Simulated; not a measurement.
Reaction (redistribution): `BC([SiH3])BCl` + `CB(C)F` → `BB(C)F` + `CC([SiH3])BCl`

Isolated molecules relaxed with PBE0-D4/def2-TZVP; ΔE leaves out vibrations. CBS: MP2 limit from def2 TZ/QZ plus the TZ coupled-cluster correction, frozen cores. Functionals use def2-TZVPP. Each species was taken in one conformer, which may not be the lowest.

```
         level  ΔE (kcal/mol)
       ωB97M-V           31.2
MP2/def2-TZVPP           31.8
```

(1) What does CCSD(T)/CBS give? (Estimate.)

Largest T1 diagnostic among the species: 0.012.

Answers

(1) The calculation gave: +30.3 kcal/mol. The listed levels differ from it by 0.9, 1.5 kcal/mol.

In def2-TZVPP, CCSD(T) changes the Hartree–Fock value by +3.3 kcal/mol (the triples alone add +0.7 kcal/mol) and MP2 changes it by +5.0 kcal/mol.

CCSD(T)/CBS has its own doubt, a few kJ/mol and more with outer-core shells, so smaller differences from it don't rank the levels.

Wall times of runs on species here: CCSD(T)/def2-TZVPP single point (4 runs), 40 s to 3.2 min each. They ran on 2 to 4 threads of various AMD EPYC, Arm Neoverse and Intel Xeon processors. Shared hosts; development build.
